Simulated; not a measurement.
Species: C$_{3}$HCl, SMILES `C#C[C]Cl` (charge 0, multiplicity 1).

Task: Give a relaxed geometry from PBE0-D3(BJ)/def2-TZVP run with an electronic-structure code.

Result: This is not unique; one that fits is the end point of this relaxation (other conformers can exist; outside a Z-matrix the atoms follow the SMILES, hydrogens last).
Bond lengths (Å): C1–C2 1.217, C1–H5 1.065, C2–C3 1.379, C3–Cl4 1.692. Angles (°): C2–C1–H5 179.5, C1–C2–C3 170.7, C2–C3–Cl4 112.9.
